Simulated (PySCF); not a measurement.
Delta-SCF ions had no search for a lower state. 

# C20H20Al4 with the pieces (SMILES) c1cc[cH-](->[Al+]23[Al+]4(<-[cH-]5cccc5)[Al+]2(<-[cH-]2cccc2)[Al+]34<-[cH-]2cccc2)c1 (charge 0, multiplicity 1)

Calculation: PBE0-D3(BJ)/def2-SVP run with PySCF.

The HOMO is -4.94 eV. The dipole moment is 0.001 e·Å, the LUMO comes out as -0.12 eV and the HOMO–LUMO gap is 4.83 eV. The vertical ionisation energy (Delta-SCF) comes out as 6.18 eV, the total energy is -1741.7587 Ha and the cost is around 2.7 core-hours (rough).

Bond lengths (Å): Al1–C2 2.340, Al1–C3 2.344, Al1–C4 2.345, Al1–C5 2.341, Al1–C6 2.337, Al1–Al12 2.679, Al1–Al23 2.676, Al1–Al34 2.680, C2–C3 1.417, C2–C6 1.418, C2–H7 1.090, C3–C4 1.417, C3–H8 1.089, C4–C5 1.417, C4–H9 1.089, C5–C6 1.417, C5–H10 1.090, C6–H11 1.089, Al12–C13 2.341, Al12–C14 2.344, Al12–C15 2.343, Al12–C16 2.340, Al12–C17 2.338, Al12–Al23 2.678, Al12–Al34 2.675, C13–C14 1.417, C13–C17 1.417, C13–H18 1.089, C14–C15 1.417, C14–H19 1.089, C15–C16 1.417, C15–H20 1.089, C16–C17 1.417, C16–H21 1.090, C17–H22 1.089, Al23–C24 2.341, Al23–C25 2.340, Al23–C26 2.341, Al23–C27 2.343, Al23–C28 2.343, Al23–Al34 2.680, C24–C25 1.418, C24–C28 1.417, C24–H29 1.089, C25–C26 1.417, C25–H30 1.089, C26–C27 1.417, C26–H31 1.089, C27–C28 1.417, C27–H32 1.089, C28–H33 1.090, Al34–C35 2.340, Al34–C36 2.340, Al34–C37 2.343, Al34–C38 2.344, Al34–C39 2.342, C35–C36 1.418, C35–C39 1.417, C35–H40 1.089, C36–C37 1.417, C36–H41 1.089, C37–C38 1.417, C37–H42 1.089, C38–C39 1.417, C38–H43 1.089, C39–H44 1.089. Angles (°): C2–Al1–C3 35.2, C2–Al1–C4 58.6, C2–Al1–C5 58.7, C2–Al1–C6 35.3, C2–Al1–Al12 125.9, C2–Al1–Al23 174.0, C2–Al1–Al34 121.9, C3–Al1–C4 35.2, C3–Al1–C5 58.6, C3–Al1–C6 58.7, C3–Al1–Al12 113.8, C3–Al1–Al23 145.2, C3–Al1–Al34 150.9, C4–Al1–C5 35.2, C4–Al1–C6 58.7, C4–Al1–Al12 129.0, C4–Al1–Al23 118.3, C4–Al1–Al34 170.0, C5–Al1–C6 35.3, C5–Al1–Al12 162.3, C5–Al1–Al23 115.7, C5–Al1–Al34 135.1, C6–Al1–Al12 157.9, C6–Al1–Al23 139.0, C6–Al1–Al34 115.2, Al12–Al1–Al23 60.0, Al12–Al1–Al34 59.9, Al23–Al1–Al34 60.0, Al1–C2–C3 72.5, Al1–C2–C6 72.2, Al1–C2–H7 119.8, C3–C2–C6 108.0, C3–C2–H7 126.0, C6–C2–H7 126.0, Al1–C3–C2 72.2, Al1–C3–C4 72.4, Al1–C3–H8 119.9, C2–C3–C4 108.0, C2–C3–H8 125.9, C4–C3–H8 126.0, Al1–C4–C3 72.4, Al1–C4–C5 72.2, Al1–C4–H9 119.8, C3–C4–C5 108.0, C3–C4–H9 126.1, C5–C4–H9 125.9, Al1–C5–C4 72.5, Al1–C5–C6 72.2, Al1–C5–H10 119.8, C4–C5–C6 108.0, C4–C5–H10 126.0, C6–C5–H10 126.0, Al1–C6–C2 72.5, Al1–C6–C5 72.5, Al1–C6–H11 119.7, C2–C6–C5 108.0, C2–C6–H11 126.0, C5–C6–H11 126.0, Al1–Al12–C13 135.3, Al1–Al12–C14 170.2, Al1–Al12–C15 150.5, Al1–Al12–C16 121.6, Al1–Al12–C17 115.1, Al1–Al12–Al23 59.9, Al1–Al12–Al34 60.1, C13–Al12–C14 35.2, C13–Al12–C15 58.6, C13–Al12–C16 58.7, C13–Al12–C17 35.3, C13–Al12–Al23 162.1, C13–Al12–Al34 115.6, C14–Al12–C15 35.2, C14–Al12–C16 58.6, C14–Al12–C17 58.7, C14–Al12–Al23 128.9, C14–Al12–Al34 118.6, C15–Al12–C16 35.2, C15–Al12–C17 58.7, C15–Al12–Al23 113.8, C15–Al12–Al34 145.6, C16–Al12–C17 35.3, C16–Al12–Al23 126.1, C16–Al12–Al34 173.8, C17–Al12–Al23 158.2, C17–Al12–Al34 138.7, Al23–Al12–Al34 60.1, Al12–C13–C14 72.5, Al12–C13–C17 72.2, Al12–C13–H18 119.8, C14–C13–C17 108.0, C14–C13–H18 125.9, C17–C13–H18 126.0, Al12–C14–C13 72.3, Al12–C14–C15 72.4, Al12–C14–H19 119.8, C13–C14–C15 108.0, C13–C14–H19 125.9, C15–C14–H19 126.1, Al12–C15–C14 72.4, Al12–C15–C16 72.3, Al12–C15–H20 119.9, C14–C15–C16 108.0, C14–C15–H20 126.1, C16–C15–H20 125.9, Al12–C16–C15 72.5, Al12–C16–C17 72.3, Al12–C16–H21 119.7, C15–C16–C17 108.0, C15–C16–H21 126.0, C17–C16–H21 126.0, Al12–C17–C13 72.5, Al12–C17–C16 72.4, Al12–C17–H22 119.7, C13–C17–C16 108.0, C13–C17–H22 126.0, C16–C17–H22 126.0, Al1–Al23–Al12 60.0, Al1–Al23–C24 127.6, Al1–Al23–C25 160.6, Al1–Al23–C26 159.4, Al1–Al23–C27 126.9, Al1–Al23–C28 113.5, Al1–Al23–Al34 60.1, Al12–Al23–C24 119.7, Al12–Al23–C25 115.6, Al12–Al23–C26 137.6, Al12–Al23–C27 172.9, Al12–Al23–C28 147.4, Al12–Al23–Al34 59.9, C24–Al23–C25 35.3, C24–Al23–C26 58.7, C24–Al23–C27 58.6, C24–Al23–C28 35.2, C24–Al23–Al34 171.8, C25–Al23–C26 35.2, C25–Al23–C27 58.6, C25–Al23–C28 58.6, C25–Al23–Al34 136.6, C26–Al23–C27 35.2, C26–Al23–C28 58.6, C26–Al23–Al34 115.4, C27–Al23–C28 35.2, C27–Al23–Al34 120.6, C28–Al23–Al34 148.7, Al23–C24–C25 72.3, Al23–C24–C28 72.5, Al23–C24–H29 119.8, C25–C24–C28 108.0, C25–C24–H29 126.0, C28–C24–H29 126.0, Al23–C25–C24 72.4, Al23–C25–C26 72.4, Al23–C25–H30 119.8, C24–C25–C26 108.0, C24–C25–H30 126.0, C26–C25–H30 126.0, Al23–C26–C25 72.3, Al23–C26–C27 72.5, Al23–C26–H31 119.8, C25–C26–C27 108.0, C25–C26–H31 125.9, C27–C26–H31 126.0, Al23–C27–C26 72.3, Al23–C27–C28 72.4, Al23–C27–H32 119.8, C26–C27–C28 108.0, C26–C27–H32 126.0, C28–C27–H32 126.0, Al23–C28–C24 72.3, Al23–C28–C27 72.4, Al23–C28–H33 119.8, C24–C28–C27 108.0, C24–C28–H33 126.0, C27–C28–H33 126.0, Al1–Al34–Al12 60.0, Al1–Al34–Al23 59.9, Al1–Al34–C35 136.6, Al1–Al34–C36 171.8, Al1–Al34–C37 148.7, Al1–Al34–C38 120.6, Al1–Al34–C39 115.4, Al12–Al34–Al23 60.0, Al12–Al34–C35 160.8, Al12–Al34–C36 127.7, Al12–Al34–C37 113.3, Al12–Al34–C38 126.5, Al12–Al34–C39 159.1, Al23–Al34–C35 115.9, Al23–Al34–C36 119.8, Al23–Al34–C37 147.3, Al23–Al34–C38 173.2, Al23–Al34–C39 138.0, C35–Al34–C36 35.3, C35–Al34–C37 58.6, C35–Al34–C38 58.6, C35–Al34–C39 35.2, C36–Al34–C37 35.2, C36–Al34–C38 58.6, C36–Al34–C39 58.7, C37–Al34–C38 35.2, C37–Al34–C39 58.6, C38–Al34–C39 35.2, Al34–C35–C36 72.4, Al34–C35–C39 72.5, Al34–C35–H40 119.8, C36–C35–C39 108.0, C36–C35–H40 126.0, C39–C35–H40 126.0, Al34–C36–C35 72.3, Al34–C36–C37 72.5, Al34–C36–H41 119.8, C35–C36–C37 108.0, C35–C36–H41 126.0, C37–C36–H41 126.0, Al34–C37–C36 72.3, Al34–C37–C38 72.4, Al34–C37–H42 119.8, C36–C37–C38 108.0, C36–C37–H42 126.0, C38–C37–H42 126.0, Al34–C38–C37 72.4, Al34–C38–C39 72.3, Al34–C38–H43 119.8, C37–C38–C39 108.0, C37–C38–H43 126.0, C39–C38–H43 126.0, Al34–C39–C35 72.3, Al34–C39–C38 72.5, Al34–C39–H44 119.8, C35–C39–C38 108.0, C35–C39–H44 125.9, C38–C39–H44 126.0.
Charge 0, spin multiplicity 1.
